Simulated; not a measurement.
# Which isomer of C3H2BrF gives these data?

These gas-phase data were calculated for one isomer of C3H2BrF at PBE-D3(BJ)/def2-SVP (harmonic, unscaled wavenumbers; equilibrium rotational constants with average atomic masses):

```
rotational constants            : 6.523, 2.241, 1.862 GHz
all wavenumbers above 1500 cm⁻¹ : 3220, 3180, 1648
```

Candidates:

(1) `C#C[C@H](F)Br`, a singlet
(2) `F[C@@H]1C=C1Br`, a singlet
(3) `FC1=C[C@@H]1Br`, a singlet
(4) `FC1(Br)C=C1`, a singlet

Assign the data to one candidate and say why. Where the bands don't settle it, estimate the moments of inertia from typical bond lengths.

Candidate (4). No mode falls between 3300 and 3560 cm⁻¹, where the ≡C–H stretch of (1) would stand. The rotational constants decide the rest: (2) would give 9.877, 1.486, 1.342 GHz; (3) would give 8.75, 1.556, 1.392 GHz.

The same quantities for all candidates:

```tsv
	rotational constants (GHz)	wavenumbers above 1500 cm⁻¹	E above the lowest, PBE-D3(BJ)/def2-SVP (kcal/mol)
(1)	5.401, 2.001, 1.514	3404, 3026, 2169	0.0
(2)	9.877, 1.486, 1.342	3212, 3039, 1717	0.8
(3)	8.75, 1.556, 1.392	3237, 3062, 1858	4.4
(4)	6.523, 2.241, 1.862	3220, 3180, 1648	0.7
```

Harmonic stretches to hydrogen usually lie a few per cent above observed fundamentals. Programs: an electronic-structure code.

Cost: 8 timed runs behind this (inputs of 7 atoms) needed 8.4 to 51 s of wall time each (median 28 s), on 2 threads of Intel Xeon at 2.7 GHz. Launch command: `dft run input.yaml --threads 2 --pin off --max-ram 4350MiB --events-out events.jsonl --progress --plain --runs-dir runs`. The hosts were shared, so the times are rough. The program was a development build.
